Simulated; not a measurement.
The numbers below are computed, except where a source is named.
Xe+, configuration [Kr] 4d10 5s2 5p5. Level of theory: scalar-relativistic Kohn-Sham, BLYP, spin-polarised, spherical densities, finite nucleus; open shells are filled with parallel spins first (spin-orbit coupling, left out, can overturn this in heavy ions); Fermi nuclear charge, rms radius 4.7859 fm (a radial shooting solver on a logarithmic mesh with Libxc functionals).

Normalised radial functions P(r) = r R(r), r in bohr:

r         5p down
0.003355   0.0038
0.005127   0.0079
0.007834   0.0162
0.01207    0.0326
0.01844    0.0613
0.02818    0.1047
0.0434     0.1526
0.06632    0.1606
0.1013     0.0616
0.1549    -0.1429
0.2385    -0.2380
0.3645     0.0347
0.557      0.3690
0.8579     0.1050
1.311     -0.5363
2.003     -0.7596
3.061     -0.4570
4.715     -0.1244
7.205     -0.0122

5p down: eigenvalue -16.483 eV, 3 radial nodes at r = 0.117, 0.352, 0.922 bohr, <r> = 2.20 bohr, 90 % of the charge inside 3.27 bohr.

Cost: the calculation behind this took 0.28 s (wall time) on one thread (processor not recorded).
